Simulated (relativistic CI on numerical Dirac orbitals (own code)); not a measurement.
# One change at a time: At⁶⁰⁺

Base calculation: Dirac-Coulomb-Breit CI, orbitals from a KLI potential per configuration, QED by a radiative potential, unscaled Slater integrals.

Configurations in the expansion (outside the closed core [Ne]): 3s2 3p6 3d7, 3s2 3p5 3d8, 3s2 3p4 3d9, 3s 3p6 3d8, 3p6 3d9, 3s 3p5 3d9, 3s2 3p6 3d6 4s, 3s2 3p6 3d6 4p, 3s2 3p4 3d8 4s, 3s2 3p6 3d6 4d, 3s2 3p4 3d8 4p, 3s2 3p5 3d7 4s, 3s2 3p6 3d6 4f, 3s2 3p4 3d8 4d, 3s 3p5 3d8 4s, 3s2 3p5 3d7 4p, 3s 3p5 3d8 4p, 3s2 3p6 3d5 4s2, 3s2 3p5 3d7 4d, 3s 3p5 3d8 4d, 3s 3p6 3d7 4s, 3s2 3p6 3d5 4s 4p, 3s2 3p5 3d7 4f, 3p6 3d8 4s, 3s2 3p6 3d6 5s, 3s2 3p6 3d5 4p2, 3s 3p6 3d7 4p, 3p6 3d8 4p, 3s2 3p6 3d6 5p, 3s2 3p5 3d6 4s2, 3s2 3p6 3d6 5d, 3p6 3d8 4d, 3s2 3p6 3d6 5f, 3s 3p6 3d6 4s2, 3s2 3p5 3d7 5s, 3s2 3p6 3d6 6s. Levels of other configurations are missing.

The lowest level and the first level of each name with at least 55 % of one term (blank where a level has no safe partner in the second run):

```
               Level  Base (eV)  Shift (eV)
  3s2 3p6 3d7 4F_9/2      0.000       0.000
  3s2 3p6 3d7 4F_7/2    130.085      +0.011
  3s2 3p6 3d7 4P_5/2    145.365      +0.010
 3s2 3p6 3d7 2H_11/2    147.412      +0.012
  3s2 3p6 3d7 2F_7/2    156.985      +0.011
  3s2 3p6 3d7 2F_5/2    161.786      +0.010
  3s2 3p6 3d7 2D_3/2    184.758      +0.010
  3s2 3p6 3d7 4F_5/2    268.404      +0.023
  3s2 3p6 3d7 2H_9/2    278.587      +0.024
3s2 3p5 3d8 4G°_11/2    544.593      -0.259
 3s2 3p5 3d8 2D°_5/2    558.848      -0.258
 3s2 3p5 3d8 4F°_9/2    567.571      -0.255
 3s2 3p5 3d8 2P°_3/2    600.028      -0.258
 3s2 3p5 3d8 4G°_9/2    684.431      -0.258
```

At this charge energies of transitions that change n are usually good to better than 1 %, and those within a shell (Δn = 0) to a few per cent.

(1) One thing was changed in a second run, which moved the levels as shown. Which?
A. Breit term removed
B. one mean potential for all configurations
C. QED terms removed
D. P86 correlation estimate
E. configuration mixing switched off

Answers

(1) B. One mean potential for all configurations. One potential for all configurations removes the relaxation of the orbitals, which moves whole configurations and changes the integrals a little.

LS names give the leading component of a level, which can be under half, so a name can repeat, a term be missing and a line seem to break the LS rules.

Timing: of two timed runs behind this, the shorter needed 9.9 s of wall time and the longer 12 s, on one thread (processor not recorded).
